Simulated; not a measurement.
A set of 12 reactions (ligand exchange), with CCSD(T)/CBS values in kJ/mol:

| reaction | ΔE |
| --- | --- |
| `ClB(Cl)[Si](Cl)(Cl)Cl` + H–F → `FB(Cl)Cl` + `Cl[SiH](Cl)Cl` | -139.9 |
| `C=CC[Si](F)(F)F` + HI → `F[Si](F)(F)I` + `C=CC` | -61.7 |
| `[CH3][SnH2][Zn][F]` + `OB(O)O` → `OB(O)[O][Zn][F]` + `[CH3][SnH3]` | 53.9 |
| `CCB(C)S` + `O[SiH3]` → `CCB(S)O[SiH3]` + CH₄ | -121.3 |
| `C[O][Mo]([OH])([F])([F])([F])[O]C` + H–F → `C[O][Mo]([F])([F])([F])([F])[O]C` + H₂O | -13.1 |
| `BCCS` + `[OH][Al]([Cl])[Cl]` → `B[O][Al]([Cl])[Cl]` + `CCS` | -137.5 |
| `[AlH2][O]C[SiH2]S` + `C=C=N` → `C=C=[N][AlH2]` + `OC[SiH2]S` | 17.9 |
| `CO[SiH](N)S` + HBr → `CO[SiH](N)Br` + H₂S | -41.1 |
| `CB(O)[SiH2][AlH2]` + HBr → `CB(O)Br` + `[AlH2][SiH3]` | -106.3 |
| `O=[C](O)[In]([OH])[OH]` + `O[SiH3]` → `[OH][In]([OH])[O][SiH3]` + `O=CO` | -56.4 |
| `CO[SiH](N)S` + `O[SiH3]` → `CO[SiH](N)O[SiH3]` + H₂S | -69.0 |
| `BOC([SiH3])Br` + `C[SiH](O)Br` → `BO[SiH](C)Br` + `OC([SiH3])Br` | -5.3 |

Isolated molecules relaxed with PBE0-D4/def2-TZVP; ΔE leaves out vibrations. CCSD(T)/CBS adds triple-zeta CCSD(T) − MP2 to the extrapolated MP2 energy (def2 sets, frozen cores). This one scheme is used for every species. Functionals use def2-TZVPP. B3LYP here is the variant with VWN-RPA as its local correlation; programs differ in this. Elements past krypton have def2 core potentials. For Br, I, In, Mo, Sn outer-core shells are correlated without core-valence functions, which leaves a few kJ/mol of doubt a bond. Scalar relativity is left out up to krypton. One conformer a species, not always the lowest.

**Question.** Give the mean, mean absolute and largest difference (level minus CCSD(T)/CBS, kJ/mol) for: PBE-D4, r2SCAN-D4, B3LYP-D4, ωB97M-V, B2PLYP, PBE, r2SCAN, HF/def2-TZVPP, CCSD/def2-TZVPP, CCSD(T)/def2-TZVPP, HF/def2-QZVPP, MP2/def2-QZVPP, HF/CBS(def2), MP2/CBS(def2). (An estimate is asked.)

**Answer.** The calculation gave: 
| level | mean | mean absolute | largest |
| --- | --- | --- | --- |
| PBE-D4 | 6.2 | 8.7 | 21.1 |
| r2SCAN-D4 | -0.9 | 4.5 | -13.8 |
| B3LYP-D4 | -0.8 | 5.5 | -12.1 |
| ωB97M-V | -0.9 | 3.8 | -13.4 |
| B2PLYP | -3.4 | 4.7 | -18.0 |
| PBE | 4.7 | 9.1 | 22.0 |
| r2SCAN | -1.4 | 4.9 | -14.9 |
| HF/def2-TZVPP | -15.2 | 15.2 | -45.0 |
| CCSD/def2-TZVPP | -2.8 | 4.5 | -13.1 |
| CCSD(T)/def2-TZVPP | -1.1 | 3.6 | -12.7 |
| HF/def2-QZVPP | -16.3 | 16.3 | -46.6 |
| MP2/def2-QZVPP | -1.2 | 2.4 | -7.6 |
| HF/CBS(def2) | -16.4 | 16.4 | -46.8 |
| MP2/CBS(def2) | -0.4 | 3.7 | -8.2 |

The largest T1 diagnostic in the set is 0.024, for `C[O][Mo]([OH])([F])([F])([F])[O]C` (customary mark 0.02).

CCSD(T)/CBS is a level of theory with its own doubt, and the functionals carry their triple-zeta basis error, so these figures describe this set and don't rank the functionals.

Wall-clock times of runs on species here (2 to 16 atoms): PBE-D4/def2-TZVPP single point (42 runs), 0.2 to 10 s each on 2 to 5 threads, plus one NVIDIA H100 GPU for 4 of the runs; r2SCAN-D4/def2-TZVPP single point (42 runs), 0.45 to 11 s each on 2 to 5 threads, plus one NVIDIA H100 GPU for 4 of the runs; MP2/def2-QZVPP single point (28 runs), 4 to 40 s each on 2 to 5 threads, plus one NVIDIA H100 GPU for 5 of the runs; PBE0-D4/def2-TZVP vibrational analysis (37 runs), 0.8 s to 4.4 min each on 2 to 5 threads, plus one NVIDIA H100 GPU for 2 of the runs. They ran on various AMD EPYC, Arm Neoverse and Intel Xeon processors (where recorded). Some hosts and some GPUs were shared, so the times are rough. The program was a development build.
